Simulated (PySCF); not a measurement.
MCl for M along the alkali metals

PBE0 with triple-zeta basis sets in PySCF, for the lowest determinant that a PBE0 search found; no spin–orbit coupling. De refers to high-spin ground-configuration atoms. A positive dipole means M(−)Cl(+).

```tsv
M	basis	state (unpaired electrons)	Re (Å)	ωe (cm⁻¹)	De (eV)	μ (D)
Na	def2-TZVPP	singlet (closed shell)	2.358	365	4.03	-8.72
K	def2-TZVPP	singlet (closed shell)	2.684	277	4.21	-10.18
Rb	x2c-TZVPPall	singlet (closed shell)	2.773	237	4.28	-10.11
Cs	def2-TZVPP	singlet (closed shell)	2.910	215	4.38	-10.17
Fr	cc-pVTZ-X2C/cc-pVTZ-DK	singlet (closed shell)	2.966	203	4.25	-9.98
```

The shortest bond is that of NaCl (2.358 Å), the longest that of FrCl (2.966 Å).

The rows differ in basis set, which adds steps of its own.

Down a group the atoms grow and get heavier, so bonds lengthen and wavenumbers fall; this series shows no clear exception.

These are scalar-relativistic numbers at best; spin–orbit coupling would shift them, the dissociation energy most.
